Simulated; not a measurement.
Consider the ligand exchange at the Si–C bond: `O=C([SiH3])O[SiH3]` + `OC(O)(O)O` → `OC(O)(O)O[SiH3]` + `O=CO[SiH3]`.

Computed with an electronic-structure code on PBE0-D4/def2-TZVP structures; ΔE is electronic, products minus reactants. CCSD(T)/CBS is the MP2 limit (def2-TZVPP, def2-QZVPP) plus CCSD(T) − MP2 in def2-TZVPP, frozen cores. DFT in def2-TZVPP. Each species was taken in one conformer, which may not be the lowest.

| species | B2PLYP energy (Eh) |
| --- | --- |
| `O=C([SiH3])O[SiH3]` | -770.90519 |
| `OC(O)(O)O` | -341.35706 |
| `OC(O)(O)O[SiH3]` | -631.96809 |
| `O=CO[SiH3]` | -480.33095 |

(1) Work out ΔE.

Largest T1 diagnostic among the species: 0.016.

Results:

(1) ΔE = (-631.96809) + (-480.33095) − (-770.90519) − (-341.35706) = -0.03679 Eh = -23.1 kcal/mol. CCSD(T)/CBS gives -22.8 kcal/mol.

In def2-TZVPP, CCSD(T) changes the Hartree–Fock value by +4.3 kcal/mol (the triples alone add +0.8 kcal/mol) and MP2 changes it by +3.3 kcal/mol. From PBE to PBE0 (25 % exact exchange), in def2-TZVPP and without D4, ΔE moves by −1.9 kcal/mol.

Wall times of runs on species here (8 to 12 atoms): PBE0-D4/def2-TZVPP single point (4 runs), 2.3 to 3.6 s each; CCSD(T)/def2-TZVPP single point (4 runs), 48 s to 5.5 min each. They ran on 2 to 4 threads of Arm Neoverse V1 or Arm Neoverse V2. The hosts were shared with other jobs. The program was a development build.
